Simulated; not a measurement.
Reactions of CH5AlClN (`[NH2][AlH][CH2]Cl`).

Computed with an electronic-structure code on PBE0-D4/def2-TZVP structures; ΔE is electronic, products minus reactants. CCSD(T)/CBS is the MP2 limit (def2-TZVPP, def2-QZVPP) plus CCSD(T) − MP2 in def2-TZVPP, frozen cores. This one scheme is used for every species. For Br, Se outer-core shells are correlated without core-valence functions, which leaves a few kJ/mol of doubt a bond. Scalar relativity is left out up to krypton. One conformer a species, not always the lowest. Close contacts that the SMILES don't draw, and that count in the energies: Cl···Al 2.70 Å in `[NH2][AlH][CH2]Cl`; Cl···Al 2.55 Å in `C[O][AlH][CH2]Cl`; Br···Al 2.84 Å in `[NH2][AlH][CH2]Br`; Cl···Al 2.48 Å in `[SiH3][CH2][AlH][CH2]Cl`.

**Question.** Order these by ΔE at CCSD(T)/CBS, lowest first. (Estimate.)
A. `[NH2][AlH][CH2]Cl` + H₂Se → `Cl[CH2][AlH][SeH]` + NH₃
B. `[NH2][AlH][CH2]Cl` + `C#CC` → `C#CCCCl` + `[NH2][AlH2]`
C. `[NH2][AlH][CH2]Cl` + CH₃OH → `C[O][AlH][CH2]Cl` + NH₃
D. `[NH2][AlH][CH2]Cl` → `C[NH][AlH][Cl]`
E. `[NH2][AlH][CH2]Cl` + `C[SiH3]` → `[SiH3][CH2][AlH][CH2]Cl` + NH₃
F. `[NH2][AlH][CH2]Cl` + HBr → `[NH2][AlH][CH2]Br` + HCl
G. `[NH2][AlH][CH2]Cl` + HBr → `[NH2][AlH][Br]` + `CCl`

**Answer.** G (-41.2 kcal/mol), D (-36.9 kcal/mol), C (-10.5 kcal/mol), A (-7.3 kcal/mol), F (-4.2 kcal/mol), B (+8.2 kcal/mol), E (+17.7 kcal/mol).

Largest T1 diagnostic: 0.011, for `C[O][AlH][CH2]Cl`.

Wall-clock times of runs on species here (2 to 13 atoms): PBE0-D4/def2-TZVPP single point (17 runs), 0.2 to 6.5 s each; PBE0-D4/def2-TZVP vibrational analysis (13 runs), 1.5 s to 4.2 min each. They ran on 2 to 4 threads of various AMD EPYC and Arm Neoverse processors (where recorded). Some hosts were shared, so the times are rough. The program was a development build.
